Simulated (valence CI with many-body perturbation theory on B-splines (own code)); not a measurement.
**Which ion has this spectrum?**

A relativistic CI+MBPT calculation for an atom or ion with 83 electrons gives these levels (cm⁻¹):

| J | Parity | E | g |
| --- | --- | --- | --- |
| 3/2 | odd | 0.0 | 1.40 |
| 3/2 | odd | 79108 | 1.43 |
| 5/2 | odd | 83539 | 1.06 |
| 5/2 | odd | 94113 | 0.98 |
| 7/2 | odd | 99702 | 1.15 |
| 1/2 | odd | 102096 | 0.66 |
| 7/2 | odd | 165335 | 0.94 |
| 5/2 | odd | 166894 | 0.92 |
| 3/2 | odd | 170780 | 0.72 |
| 9/2 | odd | 173800 | 1.10 |
| 7/2 | odd | 174196 | 1.20 |
| 9/2 | odd | 176794 | 1.21 |
| 3/2 | odd | 177247 | 1.00 |
| 5/2 | odd | 178347 | 1.12 |

The energies are calculated, with errors of perhaps 400 cm⁻¹, more in some levels.

Task: Which is it?
A. Pu11+
B. Ra5+
C. Pa8+
D. Np10+

Result: C. Pa8+, ground level (6s^2 6p1/2^2 6p3/2) J=3/2.

Run time: the run behind this took 15 min (wall time) on one thread of Intel Xeon at 2.3 GHz. The host was shared with other jobs.
